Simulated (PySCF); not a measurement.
PySCF 2.14 output of an unrestricted PBE0 calculation on a single atom or ion in cc-pVDZ-X2C (9s8p6d4f1g, 100 functions), with the spin-free X2C one-electron Hamiltonian (Gaussian nucleus):

```
SCF conv_tol = 1e-09
number electrons alpha = 52  beta = 44
    C. Adamo and V. Barone.,  J. Chem. Phys. 110, 6158 (1999)
    M. Ernzerhof and G. E. Scuseria.,  J. Chem. Phys. 110, 5029 (1999)
cycle= 1 E= -31227.5430242005  delta_E= -0.0146  |g|= 0.0823  |ddm|= 0.474
cycle= 2 E= -31227.5417162174  delta_E= 0.00131  |g|= 0.116  |ddm|= 0.232
cycle= 3 E= -31227.5442420232  delta_E= -0.00253  |g|= 0.0113  |ddm|= 0.0809
cycle= 4 E= -31227.5442711364  delta_E= -2.91e-05  |g|= 0.000828  |ddm|= 0.0248
cycle= 5 E= -31227.54427193  delta_E= -7.94e-07  |g|= 8.2e-05  |ddm|= 0.00806
cycle= 6 E= -31227.5442719468  delta_E= -1.68e-08  |g|= 4.16e-05  |ddm|= 0.000865
cycle= 7 E= -31227.5442719481  delta_E= -1.29e-09  |g|= 1.17e-05  |ddm|= 0.000273
cycle= 8 E= -31227.5442719481  delta_E= -4.73e-11  |g|= 8.97e-07  |ddm|= 5.95e-05
converged SCF energy = -31227.5442719481  <S^2> = 20.002919  2S+1 = 9.0006487
```

The run itself started from symmetry-adapted Hartree-Fock orbitals and held the occupation by maximum overlap, on a logarithmic radial grid, so the iterations belong to that start.

Task: Which element, charge and spin multiplicity is this?

Result: Cm (curium, neutral), multiplicity 9; the state was [Rn] 5f8 6d1 7s1, one real determinant (an excited configuration).

⟨L²⟩ = 18.06 against 30 for a pure H term, so this real determinant mixes terms. Spin-orbit coupling, absent here, splits the open shell strongly.
